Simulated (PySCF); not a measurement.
A PySCF script (with the pyscf-properties extension) for the NMR shieldings of `COC(=O)[C@@H]([SiH2]P)[SiH2]C=O`, C₄H₁₁O₃PSi₂, on a GFN2-xTB geometry:

```python
import basis_set_exchange as bse
import numpy as np
from pyscf import gto, dft
from pyscf.prop import nmr

atoms = """
C     2.707321    0.186990   -0.961209
O     1.321220   -0.091833   -1.093588
C     0.478461    0.671135   -0.394986
O     0.850619    1.568999    0.334153
C    -0.942430    0.317512   -0.562482
Si   -1.198517   -1.508213   -0.011267
P     0.371258   -2.625186   -1.149225
Si   -1.850462    1.652272    0.444211
C    -0.941319    1.576957    2.130495
O    -0.714076    0.535511    2.696029
H     2.975693    0.287490    0.092267
H     3.229333   -0.651530   -1.415176
H     2.951530    1.116818   -1.479018
H    -1.185842    0.330727   -1.625629
H    -2.523383   -1.892910   -0.517231
H    -1.158935   -1.669281    1.438436
H    -0.141579   -3.878762   -0.845468
H     1.276317   -2.688880   -0.103072
H    -1.682526    2.980036   -0.141758
H    -3.257157    1.276729    0.588233
H    -0.574447    2.522362    2.575815
"""
names = dict.fromkeys(["C", "O", "Si", "P", "H"], "pcSseg-1")
basis = {el: gto.basis.parse(bse.get_basis(n, elements=[el], fmt="nwchem")) for el, n in names.items()}
mol = gto.M(atom=atoms, basis=basis, charge=0, verbose=0)
mf = dft.RKS(mol, xc="PBE0")
mf.grids.level = 2
mf.grids.alignment = dft.numint.BLKSIZE   # the property module wants whole blocks of grid points
mf.conv_tol = 1e-9
mf.kernel()

calc = nmr.RKS(mf)   # GIAO
C = mf.mo_coeff
Co = C[:, mf.mo_occ > 0]
resp = mf.gen_response(singlet=True, hermi=2)
def vind(x):   # induced exchange potential for any number of trial vectors
    d = np.einsum("pi,xij,qj->xpq", C, 2 * x.reshape(-1, C.shape[1], Co.shape[1]), Co, optimize=True)
    return np.einsum("xpq,pi,qj->xij", resp(d - d.transpose(0, 2, 1)), C, Co, optimize=True).ravel()
mo1, _ = nmr.rhf.solve_mo1(calc, with_cphf=vind)
sigma = calc.kernel(mo1)
for i, s in enumerate(sigma):   # ppm
    w = np.linalg.eigvalsh((s + s.T) / 2)
    print("%2d %-2s iso %8.1f  s11 %8.1f  s22 %8.1f  s33 %8.1f" % (i, mol.atom_pure_symbol(i), w.mean(), *w))
```

Task: Give the expected output.

Result: 
```
 0 C  iso    134.5  s11    103.4  s22    120.3  s33    179.7
 1 O  iso    139.6  s11    -36.8  s22    217.7  s33    238.0
 2 C  iso      2.0  s11    -92.5  s22     26.1  s33     72.5
 3 O  iso   -121.9  s11   -406.6  s22   -214.7  s33    255.5
 4 C  iso    165.5  s11    144.5  s22    157.1  s33    194.8
 5 Si iso    391.9  s11    338.5  s22    400.1  s33    437.2
 6 P  iso    615.5  s11    560.4  s22    601.5  s33    684.6
 7 Si iso    420.9  s11    384.2  s22    430.5  s33    448.1
 8 C  iso    -52.3  s11   -163.9  s22    -90.0  s33     97.0
 9 O  iso   -495.8  s11  -1404.9  s22   -491.7  s33    409.2
10 H  iso     27.7  s11     24.2  s22     25.7  s33     33.3
11 H  iso     27.9  s11     23.3  s22     27.1  s33     33.4
12 H  iso     28.1  s11     23.6  s22     25.5  s33     35.2
13 H  iso     29.9  s11     26.6  s22     28.5  s33     34.6
14 H  iso     27.3  s11     23.3  s22     25.8  s33     32.7
15 H  iso     26.0  s11     20.9  s22     24.9  s33     32.1
16 H  iso     30.6  s11     25.0  s22     26.5  s33     40.5
17 H  iso     30.6  s11     25.7  s22     28.9  s33     37.4
18 H  iso     27.2  s11     23.5  s22     25.2  s33     32.7
19 H  iso     27.7  s11     24.0  s22     26.4  s33     32.8
20 H  iso     19.6  s11     15.1  s22     20.2  s33     23.4
```

These numbers come from an equivalent density-fitted implementation of the same equations, which agrees with the script to about 0.01 ppm for H and up to a few tenths of a ppm for heavy atoms, so last digits may differ.

Task: Turn these shieldings into chemical shifts. δ = σ(ref) − σ, references computed at the same level: TMS for 13C (σ = 186.93 ppm), 29Si (σ = 349.16 ppm), 1H (σ = 31.72 ppm); 17O (σ = 336.08 ppm) against H2O; 31P (σ = 318.38 ppm) vs H3PO4.

Result: Averaging equivalent atoms: C 8: 239.2; C 2: 184.9; C 0: 52.5; C 4: 21.5; O 9: 831.9; O 3: 458.0; O 1: 196.4; Si 5: -42.8; Si 7: -71.8; P 6: -297.1; H 20: 12.15; H 15: 5.74; H 18: 4.56; H 14: 4.45; H 19: 3.99; H 10/11/12: 3.81; H 13: 1.81; H 16/17: 1.08 ppm. Unscaled 17O shifts of doubly bonded oxygen tend to come out too high, by tens of ppm or more. Experimental scales use liquid or dissolved standards, which lie at an offset from isolated H2O (liquid H2O: subtract about 36 ppm) and H3PO4.

Size and cost of the density-fitted run: 246 basis functions, 3.3 min wall time on 1 thread of an Intel Xeon, shared host; peak memory 1.1 GiB.
